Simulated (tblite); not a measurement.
A geometry optimisation, step by step.

Compound: C₄H₇BS₃Si.
SMILES with atom numbers: `[CH3:1][C:2](=[S:3])[C:4]1=[CH:5][S:6][B:7]([SiH3:8])[S:9]1` (hydrogens: H10, H11, H12 on C1; H13 on C5; H14, H15, H16 on Si8)

Computed with GFN2-xTB (tblite), gas phase: L-BFGS steps from a force-field or distance-geometry start until the largest atomic force falls under 0.01 eV/Å. 10 of its 72 geometries are shown.

Step 0: E = -674.9541 eV, largest atomic force 5.445 eV/Å
```
atom  x, y, z in Å  |  force x, y, z in eV/Å
C1     -2.843   -0.226    1.086   -2.251  -0.703   0.429
C2     -2.288    0.348   -0.149    1.716  -0.127   0.919
S3     -3.292    0.777   -1.328   -0.371   0.351  -0.994
C4     -0.817    0.502   -0.254   -2.891  -1.865   4.053
C5     -0.238    0.980   -1.278    2.498   2.193  -4.312
S6      1.524    1.095   -1.257    0.189  -0.860  -0.348
B7      1.900   -0.053    0.193   -2.969   1.842  -0.482
Si8     3.610   -0.780    0.659    0.771  -0.007   0.138
S9      0.252   -0.005    1.093    0.562  -0.975  -0.117
H10    -2.776   -1.350    1.084    0.393   1.061   0.216
H11    -3.965   -0.033    1.044    1.102  -0.228   0.127
H12    -2.511    0.223    2.026    0.418  -0.357  -0.335
H13    -0.810    1.324   -2.167    0.836  -0.145   0.644
H14     4.287   -1.136   -0.618   -0.021  -0.035   0.405
H15     4.406    0.274    1.341   -0.023  -0.250  -0.136
H16     3.555   -1.929    1.584    0.041   0.105  -0.207
```

Step 8: E = -675.8461 eV, largest atomic force 0.314 eV/Å
```
atom  x, y, z in Å  |  force x, y, z in eV/Å
C1     -2.898   -0.229    1.102    0.062  -0.012   0.054
C2     -2.262    0.359   -0.110   -0.105  -0.023   0.015
S3     -3.216    0.800   -1.374    0.045   0.063  -0.018
C4     -0.835    0.480   -0.196    0.061   0.030  -0.271
C5     -0.193    0.997   -1.279   -0.003  -0.123   0.063
S6      1.520    0.969   -1.363    0.040  -0.150   0.146
B7      1.780    0.087    0.200   -0.292  -0.096  -0.066
Si8     3.532   -0.703    0.652    0.226   0.032   0.063
S9      0.223   -0.168    1.062    0.224  -0.101  -0.035
H10    -2.728   -1.308    1.124    0.008   0.029  -0.041
H11    -3.973   -0.047    1.069    0.135  -0.036   0.077
H12    -2.465    0.177    2.015   -0.031   0.050  -0.008
H13    -0.712    1.363   -2.145   -0.071   0.145   0.002
H14     4.267   -1.136   -0.550   -0.123   0.065   0.011
H15     4.415    0.254    1.326    0.016   0.090   0.021
H16     3.535   -1.884    1.524   -0.192   0.036  -0.012
```

Step 16: E = -675.8927 eV, largest atomic force 0.180 eV/Å
```
atom  x, y, z in Å  |  force x, y, z in eV/Å
C1     -2.876   -0.225    1.109    0.034  -0.003   0.008
C2     -2.258    0.359   -0.115   -0.086  -0.007   0.000
S3     -3.203    0.835   -1.372   -0.056   0.042   0.037
C4     -0.829    0.439   -0.225   -0.037   0.027  -0.087
C5     -0.184    0.972   -1.295   -0.008  -0.009   0.042
S6      1.527    0.905   -1.376    0.014  -0.023   0.061
B7      1.762    0.033    0.190   -0.085   0.030  -0.040
Si8     3.541   -0.665    0.677    0.009  -0.019  -0.018
S9      0.209   -0.248    1.029    0.159  -0.071  -0.047
H10    -2.695   -1.302    1.123    0.026   0.010   0.025
H11    -3.951   -0.057    1.105    0.045   0.006  -0.029
H12    -2.443    0.194    2.017    0.039   0.010  -0.037
H13    -0.703    1.429   -2.120   -0.008   0.000  -0.007
H14     4.225   -1.103   -0.551    0.020   0.039   0.054
H15     4.428    0.302    1.341   -0.086  -0.055  -0.024
H16     3.442   -1.858    1.524    0.019   0.024   0.063
```

Step 24: E = -675.9126 eV, largest atomic force 0.142 eV/Å
```
atom  x, y, z in Å  |  force x, y, z in eV/Å
C1     -2.838   -0.228    1.111   -0.072   0.009   0.020
C2     -2.265    0.355   -0.132   -0.013  -0.013   0.049
S3     -3.250    0.908   -1.324    0.073   0.005   0.039
C4     -0.837    0.401   -0.265   -0.011  -0.011  -0.082
C5     -0.189    0.968   -1.314    0.000   0.026   0.014
S6      1.523    0.908   -1.389   -0.007   0.011   0.020
B7      1.746   -0.005    0.150    0.020  -0.043  -0.034
Si8     3.515   -0.676    0.686    0.118  -0.021   0.034
S9      0.201   -0.356    0.959   -0.051   0.065  -0.116
H10    -2.649   -1.302    1.148    0.074   0.046   0.016
H11    -3.911   -0.068    1.125   -0.091  -0.001   0.030
H12    -2.390    0.228    1.995    0.024  -0.056  -0.018
H13    -0.704    1.466   -2.118   -0.014  -0.014   0.002
H14     4.254   -1.076   -0.524   -0.016  -0.056   0.104
H15     4.367    0.314    1.356   -0.061   0.013   0.004
H16     3.420   -1.829    1.594    0.026   0.039  -0.083
```

Step 32: E = -675.9283 eV, largest atomic force 0.098 eV/Å
```
atom  x, y, z in Å  |  force x, y, z in eV/Å
C1     -2.821   -0.227    1.122    0.016   0.001  -0.005
C2     -2.277    0.357   -0.136    0.027   0.017   0.017
S3     -3.268    0.988   -1.281   -0.012  -0.019   0.034
C4     -0.852    0.367   -0.318    0.020   0.018   0.020
C5     -0.203    0.977   -1.342    0.003  -0.024   0.020
S6      1.515    0.928   -1.402   -0.036  -0.007  -0.053
B7      1.738   -0.057    0.091    0.008   0.015  -0.008
Si8     3.505   -0.676    0.700    0.087  -0.044   0.014
S9      0.187   -0.444    0.867   -0.041   0.007  -0.014
H10    -2.588   -1.291    1.175   -0.015  -0.006  -0.038
H11    -3.898   -0.090    1.170    0.021  -0.010  -0.016
H12    -2.352    0.242    1.987   -0.027   0.025  -0.001
H13    -0.713    1.500   -2.133    0.016  -0.004   0.044
H14     4.305   -1.111   -0.456    0.005   0.001   0.053
H15     4.289    0.360    1.389   -0.052   0.000  -0.032
H16     3.426   -1.814    1.625   -0.021   0.030  -0.035
```

Step 39: E = -675.9323 eV, largest atomic force 0.051 eV/Å
```
atom  x, y, z in Å  |  force x, y, z in eV/Å
C1     -2.811   -0.227    1.126   -0.006  -0.001  -0.004
C2     -2.276    0.367   -0.129    0.018  -0.001  -0.018
S3     -3.282    1.011   -1.251    0.003   0.027  -0.034
C4     -0.853    0.362   -0.326    0.030  -0.002   0.016
C5     -0.205    0.975   -1.348   -0.002   0.018   0.001
S6      1.511    0.915   -1.425   -0.011  -0.002  -0.021
B7      1.740   -0.076    0.063    0.005  -0.029  -0.027
Si8     3.505   -0.678    0.700    0.007  -0.023  -0.003
S9      0.190   -0.476    0.835   -0.013   0.013   0.044
H10    -2.567   -1.289    1.167    0.010  -0.003   0.035
H11    -3.889   -0.103    1.173   -0.015  -0.003  -0.008
H12    -2.349    0.254    1.989   -0.005  -0.038   0.033
H13    -0.717    1.519   -2.121   -0.012   0.015  -0.019
H14     4.343   -1.129   -0.418    0.014   0.018   0.009
H15     4.241    0.390    1.390   -0.012  -0.013  -0.011
H16     3.411   -1.808    1.632   -0.013   0.024   0.007
```

Step 47: E = -675.9353 eV, largest atomic force 0.022 eV/Å
```
atom  x, y, z in Å  |  force x, y, z in eV/Å
C1     -2.808   -0.230    1.128   -0.011  -0.007   0.008
C2     -2.269    0.377   -0.120    0.003   0.000   0.004
S3     -3.273    1.030   -1.240   -0.004   0.015   0.000
C4     -0.848    0.371   -0.321    0.011   0.003   0.010
C5     -0.207    0.982   -1.349    0.003  -0.002  -0.004
S6      1.505    0.894   -1.453    0.004  -0.004  -0.006
B7      1.741   -0.103    0.031    0.009   0.001  -0.012
Si8     3.503   -0.687    0.691   -0.008  -0.003   0.006
S9      0.197   -0.474    0.831    0.003   0.002   0.006
H10    -2.555   -1.290    1.171    0.000  -0.013  -0.012
H11    -3.887   -0.114    1.163   -0.019  -0.009   0.008
H12    -2.361    0.243    2.003    0.002   0.012   0.000
H13    -0.725    1.534   -2.113    0.001  -0.001  -0.012
H14     4.385   -1.135   -0.391   -0.005   0.001  -0.008
H15     4.203    0.404    1.382    0.005   0.000   0.008
H16     3.392   -1.797    1.644    0.005   0.005   0.004
```

Step 55: E = -675.9357 eV, largest atomic force 0.018 eV/Å
```
atom  x, y, z in Å  |  force x, y, z in eV/Å
C1     -2.810   -0.232    1.128    0.003  -0.005   0.006
C2     -2.269    0.380   -0.117    0.000   0.004  -0.001
S3     -3.271    1.042   -1.234   -0.007   0.016  -0.004
C4     -0.847    0.375   -0.318    0.001  -0.004   0.001
C5     -0.207    0.982   -1.350    0.002  -0.009  -0.003
S6      1.504    0.887   -1.462   -0.001  -0.005   0.005
B7      1.743   -0.105    0.025   -0.002   0.006  -0.002
Si8     3.503   -0.687    0.691   -0.011  -0.001   0.006
S9      0.201   -0.469    0.833   -0.014   0.009   0.001
H10    -2.554   -1.291    1.167    0.012  -0.011  -0.001
H11    -3.890   -0.123    1.165    0.000   0.006  -0.015
H12    -2.365    0.242    2.003    0.003  -0.003   0.014
H13    -0.725    1.532   -2.116   -0.002  -0.007   0.001
H14     4.386   -1.135   -0.391    0.005  -0.004  -0.007
H15     4.200    0.404    1.385    0.009   0.009   0.004
H16     3.393   -1.793    1.649    0.001  -0.001  -0.003
```

Step 63: E = -675.9367 eV, largest atomic force 0.029 eV/Å
```
atom  x, y, z in Å  |  force x, y, z in eV/Å
C1     -2.810   -0.242    1.125    0.000   0.008  -0.014
C2     -2.268    0.398   -0.107    0.019   0.000  -0.008
S3     -3.269    1.095   -1.203    0.002   0.006   0.010
C4     -0.848    0.384   -0.315    0.015  -0.009   0.010
C5     -0.209    0.968   -1.361   -0.005   0.004   0.005
S6      1.502    0.859   -1.482   -0.010  -0.003   0.025
B7      1.743   -0.101    0.027    0.003  -0.002  -0.006
Si8     3.505   -0.682    0.695   -0.028  -0.003   0.005
S9      0.202   -0.445    0.846   -0.003   0.005   0.001
H10    -2.539   -1.298    1.151   -0.005   0.011  -0.001
H11    -3.892   -0.143    1.149   -0.001  -0.012   0.015
H12    -2.381    0.226    2.012   -0.002  -0.005  -0.010
H13    -0.729    1.510   -2.132    0.006  -0.012  -0.011
H14     4.380   -1.136   -0.391    0.012   0.006  -0.003
H15     4.205    0.404    1.393    0.007   0.013  -0.014
H16     3.400   -1.787    1.654   -0.011  -0.007  -0.005
```

Step 71: E = -675.9375 eV, largest atomic force 0.008 eV/Å
```
atom  x, y, z in Å  |  force x, y, z in eV/Å
C1     -2.809   -0.249    1.119   -0.003  -0.001  -0.003
C2     -2.267    0.413   -0.099   -0.001   0.002  -0.001
S3     -3.265    1.151   -1.172    0.005  -0.001   0.003
C4     -0.847    0.389   -0.313   -0.002   0.003   0.005
C5     -0.210    0.956   -1.368   -0.002  -0.006  -0.005
S6      1.500    0.839   -1.491    0.001   0.001   0.003
B7      1.741   -0.102    0.028    0.005   0.002   0.005
Si8     3.502   -0.680    0.699    0.004   0.001  -0.005
S9      0.201   -0.429    0.856    0.000  -0.004   0.001
H10    -2.524   -1.302    1.135    0.000   0.002   0.002
H11    -3.892   -0.166    1.141   -0.001   0.003   0.001
H12    -2.391    0.213    2.015    0.000  -0.004  -0.004
H13    -0.729    1.482   -2.150    0.001   0.001  -0.001
H14     4.382   -1.131   -0.384    0.002  -0.004  -0.006
H15     4.205    0.411    1.386   -0.006   0.002   0.002
H16     3.395   -1.786    1.656   -0.003   0.003   0.001
```

Task: Summarise the path.

Result: The energy falls by 94.88 kJ/mol from step 0 to step 71; nine tenths of that is first reached at step 8. It falls at every step. The largest force goes from 5.445 to 0.008 eV/Å. Among the bonds B7–S9 changes most, from 1.878 to 1.779 Å; the atoms move by 0.245 Å rms after alignment.

The cost below is that of the whole relaxation. The run took 0.75 s of wall time on one thread, Arm Neoverse V1 (aarch64), shared host with 32 logical CPUs at a one-minute load of 7.2.
